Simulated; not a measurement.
Results of a calculation; reference values are marked as such.
Q: Fl I, configuration [Rn] 5f14 6d10 7s2 7p2 (a chosen configuration; the ground configuration is not known). Level of theory: scalar-relativistic Kohn-Sham, exchange-only LDA, spin-polarised, spherical densities, point nucleus; open shells are filled with parallel spins first (spin-orbit coupling, left out, can overturn this in heavy ions) (a radial shooting solver on a logarithmic mesh with Libxc functionals). Some entries of the table are withheld. Estimate them.

orbital,occ.,eigenvalue (eV),<r^2> (bohr^2),<r> (bohr)
1s up,1,-203757.0,0.0001293,0.009361
1s down,1,-203757.0,0.0001293,0.009361
2s up,1,-41891.42,0.001879,0.03945
2s down,1,-41891.41,0.001879,0.03945
2p up,3,-30713.14,0.002036,0.04061
2p down,3,-30713.13,0.002036,0.04061
3s up,1,-11266.70,0.01234,0.1035
3s down,1,-11266.70,0.01234,0.1035
3p up,3,-8301.237,0.01527,0.1146
3p down,3,-8301.232,0.01527,0.1146
3d up,5,-6635.322,0.01311,0.1060
3d down,5,-6635.319,0.01311,0.1060
4s up,1,-3246.988,0.05518,0.2210
4s down,1,-3246.983,0.05518,0.2210
4p up,3,-2291.774,0.07170,0.2513
4p down,3,-2291.769,0.07170,0.2513
4d up,5,-1658.979,0.07743,0.2597
4d down,5,-1658.973,0.07743,0.2597
4f up,7,-1079.942,0.06963,0.2459
4f down,7,-1079.937,0.06963,0.2459
5s up,1,-859.3556,0.2111,0.4344
5s down,1,-859.3467,0.2111,0.4344
5p up,3,-540.0089,0.2900,0.5084
5p down,3,-539.9991,0.2900,0.5084
5d up,5,-307.8215,0.3707,0.5723
5d down,5,-307.8082,0.3707,0.5723
6s up,1,-163.8318,0.8561,0.8770
6s down,1,-163.8103,0.8562,0.8771
5f up,7,-96.6943,0.5252,0.6733
5f down,7,-96.6776,0.5252,0.6732
6p up,3,(1),1.368,1.106
6p down,3,(2),1.366,1.105
6d up,5,-16.0142,2.812,1.561
6d down,5,-15.7510,2.726,1.541
7s up,1,-15.1960,5.350,2.177
7s down,1,-14.3530,5.101,2.129
7p up,2,-3.1475,15.63,3.669
7p down,0,-1.3729,16.12,3.670

A: 
(1) 6p up eigenvalue (eV): -76.2084
(2) 6p down eigenvalue (eV): -76.1851

Timing: the run behind this took 0.57 s of wall time on one thread (processor not recorded).
